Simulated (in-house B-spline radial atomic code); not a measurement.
Whole-atom quantities along the 105-electron series, configuration [Rn] 5f14 6d5. Breit and QED terms are first order and not part of the total energy; the density at the nucleus is averaged over the nuclear charge. Computed with a radial B-spline atomic code at the basis-set limit: Dirac-Hartree-Fock, average of the configuration, finite nuclei.

For ions that NIST doesn't list, the configuration is carried over from the isoelectronic series.

| ion | Z | E/Z² (Eh) | Σ<r²> (bohr²) | n(0)/Z³ (bohr⁻³) | Lamb diamagnetic shielding (ppm) | repulsion over attraction | Breit energy (eV) | vacuum polarisation (eV) | Dirac less non-relativistic energy (Eh) |
| --- | --- | --- | --- | --- | --- | --- | --- | --- | --- |
| Mt4+ | 109 | -3.6968 | 48.543 | 17.259 | 19509.7 | 0.12543 | 1884.38 | -646.68 | -5541.2 |
| Ds5+ | 110 | -3.7216 | 44.822 | 18.258 | 19900.3 | 0.1241 | 1953.73 | -690.7 | -5811.27 |
| Rg6+ | 111 | -3.7466 | 41.711 | 19.421 | 20302.7 | 0.12273 | 2025.6 | -738.55 | -6094.58 |
| Cn7+ | 112 | ? | ? | ? | ? | ? | ? | ? | ? |
| Fl9+ | 114 | -3.8239 | 34.637 | 23.287 | 21577.4 | 0.11846 | 2256.61 | -903.93 | -7023.99 |
| Mc10+ | 115 | -3.8505 | 32.785 | 24.842 | 22029.4 | 0.11698 | 2339.32 | -968.22 | -7363.71 |
| Lv11+ | 116 | -3.8774 | 31.111 | 26.437 | 22494.5 | 0.11548 | 2424.96 | -1036.98 | -7718.57 |
| Ts12+ | 117 | ? | ? | ? | ? | ? | ? | ? | ? |
| Og13+ | 118 | -3.9328 | 28.198 | 30.133 | 23474.3 | 0.11241 | 2606.19 | -1192.19 | -8480.62 |

Question: Fill in the row of Cn7+.

Answer: E/Z² (Eh): -3.772; Σ<r²> (bohr²): 39.041; n(0)/Z³ (bohr⁻³): 20.612; Lamb diamagnetic shielding (ppm): 20715.3; repulsion over attraction: 0.12134; Breit energy (eV): 2099.92; vacuum polarisation (eV): -789.64; Dirac less non-relativistic energy (Eh): -6390.42.

Question: Fill in the row of Ts12+.

Answer: E/Z² (Eh): -3.9049; Σ<r²> (bohr²): 29.59; n(0)/Z³ (bohr⁻³): 28.214; Lamb diamagnetic shielding (ppm): 22976.1; repulsion over attraction: 0.11396; Breit energy (eV): 2513.88; vacuum polarisation (eV): -1111.59; Dirac less non-relativistic energy (Eh): -8090.75.

Question: With what power of Z does the column «Dirac less non-relativistic energy (Eh)» change over this range?

Answer: A fit of the logarithm of its size against log Z from Z = 109 to 118 has slope 5.36. An unscreened hydrogenic electron would give 4 at low Z; screening makes the apparent power larger near the neutral end, and relativity raises it again at high Z.

Cost: 18 timed runs behind this took 0.1 to 2.1 s of wall time each (median 0.72 s), on one thread (processor not recorded).
